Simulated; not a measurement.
The numbers below are computed, except where a source is named.
All-electron atom: In4+ in [Kr] 4d9 (the NIST ground configuration).

Level of theory: non-relativistic Kohn-Sham, BP86, spin-polarised, spherical densities, point nucleus; open shells are filled with parallel spins first (spin-orbit coupling, left out, can overturn this in heavy ions); relativity is left out, which matters for an element this heavy (a radial shooting solver on a logarithmic mesh with Libxc functionals).

Energy parts (eV):
| part | energy |
|---|---|
| total | -156170.335 |
| kinetic | 156109.325 |
| electron-nucleus | -369350.862 |
| Hartree | 61296.695 |
| exchange-correlation | -4225.493 |

Orbitals (lengths in bohr, moments of r in powers of bohr; r(max) is where P^2 peaks; r(90%) holds 90 % of the orbital's charge):
orbital,occ.,eigenvalue (eV),r(max),r(90%),<r>
1s up,1,-26851.30,0.02056,0.0552,0.03105
1s down,1,-26851.29,0.02056,0.0552,0.03105
2s up,1,-3973.973,0.1140,0.207,0.1343
2s down,1,-3973.711,0.1140,0.207,0.1343
2p up,3,-3714.574,0.08925,0.186,0.1146
2p down,3,-3714.379,0.08925,0.186,0.1146
3s up,1,-790.8002,0.3278,0.531,0.3616
3s down,1,-790.6782,0.3278,0.531,0.3616
3p up,3,-684.6448,0.3143,0.529,0.3529
3p down,3,-684.5040,0.3143,0.529,0.3528
3d up,5,-487.9913,0.2586,0.511,0.3242
3d down,5,-487.7714,0.2587,0.511,0.3242
4s up,1,-158.8594,0.7948,1.26,0.8729
4s down,1,-157.9836,0.7945,1.26,0.8729
4p up,3,-123.9561,0.8248,1.36,0.9246
4p down,3,-123.0812,0.8245,1.36,0.9248
4d up,5,-66.2903,0.9134,1.69,1.100
4d down,4,-65.4567,0.9135,1.69,1.102
5s up,0,-43.5281,1.939,3.03,2.123
5s down,0,-43.1610,1.946,3.05,2.134
5p up,0,-34.8610,2.160,3.44,2.391
5p down,0,-34.5772,2.170,3.46,2.405

The highest occupied level is 4d down at -65.457 eV. Spin moment in Bohr magnetons: 1. The electron density at the nucleus is 8.272e+04 e/bohr^3. The density falls to 0.001 e/bohr^3 at r = 2.79 bohr. Virial ratio -V/T = 2.00039. Summed over all electrons, <r^2> = 22.90 bohr^2, which gives a Langevin (diamagnetic) susceptibility term of -18.1 x 10^-6 cm^3/mol. For comparison, the ionisation energy in NIST's Atomic Spectra Database is 69 eV (semi-empirical). In exact Kohn-Sham theory the highest level is minus the ionisation energy, but local and semilocal functionals leave it too shallow, through self-interaction and a potential that decays too fast; potentials with the right tail come closer. The spin density at the nucleus is -0.3530 e/bohr^3 (1s -0.0168, 2s -0.2303, 3s 0.0176, 4s -0.1235).

The run behind this took 0.23 s (wall time) on one thread (processor not recorded).
